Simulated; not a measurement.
Species: Ar IV. Configuration: [Ne] 3s2 3p3.

Calculated with a radial shooting solver on a logarithmic mesh with Libxc functionals: Dirac Kohn-Sham, PBE, spin-unpolarised, spherical densities, finite nucleus; open shells fill j = l - 1/2 first; Fermi nuclear charge, rms radius 3.4274 fm.

Energy parts (hartree):
| part | energy |
|---|---|
| total | -526.03223 |
| kinetic | 529.33219 |
| electron-nucleus | -1230.60770 |
| Hartree | 204.66767 |
| exchange-correlation | -29.42438 |

Orbitals (lengths in bohr, moments of r in powers of bohr; <r^-3> diverges for s and p1/2; r(max) is where P^2 peaks):
| orbital | occ. | eigenvalue (hartree) | <1/r> | <r^-3> | r(max) | small-component weight |
|---|---|---|---|---|---|---|
| 1s1/2 | 2 | -116.4852 | 17.70 | - | 0.05606 | 4.12e-03 |
| 2s1/2 | 2 | -12.67848 | 3.565 | - | 0.3383 | 6.64e-04 |
| 2p1/2 | 2 | -10.27470 | 3.482 | - | 0.2792 | 6.42e-04 |
| 2p3/2 | 4 | -10.19216 | 3.452 | 125.9 | 0.2811 | 6.37e-04 |
| 3s1/2 | 2 | -2.40901 | 1.078 | - | 1.133 | 1.31e-04 |
| 3p1/2 | 2 | -1.84021 | 0.9753 | - | 1.195 | 1.12e-04 |
| 3p3/2 | 1 | -1.83108 | 0.9702 | 14.01 | 1.200 | 1.11e-04 |
| 3d3/2 | 0 | -1.02063 | 0.7412 | 0.9638 | 1.320 | 6.74e-05 |
| 3d5/2 | 0 | -1.02001 | 0.7405 | 0.9589 | 1.321 | 6.73e-05 |
| 4s1/2 | 0 | -0.79664 | 0.4371 | - | 2.905 | 3.70e-05 |

The highest occupied level is 3p3/2 at -49.826 eV. The electron density at the nucleus is 4345 e/bohr^3.

Run time: the calculation behind this took 0.08 s on one thread (processor not recorded).
